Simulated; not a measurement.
Species: the germanium ion Ge4+. Configuration: [Ar] 3d10.

Calculated with a radial shooting solver on a logarithmic mesh with Libxc functionals: Dirac Kohn-Sham, XLYP, spin-unpolarised, spherical densities, point nucleus.

Energy parts (eV):
part                       energy
total                  -57029.607
kinetic                 58242.643
electron-nucleus      -136222.087
Hartree                 23102.240
exchange-correlation    -2152.403

Orbitals (lengths in bohr, moments of r in powers of bohr):
[
 {"orbital": "1s1/2", "occ.": "2", "eigenvalue (eV)": "-11012.78", "<1/r>": "32.39", "<r^2>": "0.002972", "small-component weight": "1.34e-02"},
 {"orbital": "2s1/2", "occ.": "2", "eigenvalue (eV)": "-1421.051", "<1/r>": "7.150", "<r^2>": "0.05196", "small-component weight": "2.60e-03"},
 {"orbital": "2p1/2", "occ.": "2", "eigenvalue (eV)": "-1269.773", "<1/r>": "7.114", "<r^2>": "0.04032", "small-component weight": "2.59e-03"},
 {"orbital": "2p3/2", "occ.": "4", "eigenvalue (eV)": "-1237.851", "<1/r>": "6.919", "<r^2>": "0.04181", "small-component weight": "2.53e-03"},
 {"orbital": "3s1/2", "occ.": "2", "eigenvalue (eV)": "-217.4335", "<1/r>": "2.294", "<r^2>": "0.4485", "small-component weight": "5.96e-04"},
 {"orbital": "3p1/2", "occ.": "2", "eigenvalue (eV)": "-167.5153", "<1/r>": "2.168", "<r^2>": "0.4795", "small-component weight": "5.46e-04"},
 {"orbital": "3p3/2", "occ.": "4", "eigenvalue (eV)": "-163.2185", "<1/r>": "2.122", "<r^2>": "0.4953", "small-component weight": "5.32e-04"},
 {"orbital": "3d3/2", "occ.": "4", "eigenvalue (eV)": "-78.3934", "<1/r>": "1.812", "<r^2>": "0.6460", "small-component weight": "4.08e-04"},
 {"orbital": "3d5/2", "occ.": "6", "eigenvalue (eV)": "-77.7941", "<1/r>": "1.800", "<r^2>": "0.6543", "small-component weight": "4.04e-04"}
]

The highest occupied level is 3d5/2 at -77.794 eV. For comparison, the ionisation energy in NIST's Atomic Spectra Database is 90.50 eV (measured). In exact Kohn-Sham theory the highest level is minus the ionisation energy, but local and semilocal functionals leave it too shallow, through self-interaction and a potential that decays too fast; potentials with the right tail come closer. Summed over all electrons, <r^2> = 10.70 bohr^2, which gives a Langevin (diamagnetic) susceptibility term of -8.48 x 10^-6 cm^3/mol.

The calculation behind this took 0.12 s on one thread (processor not recorded).
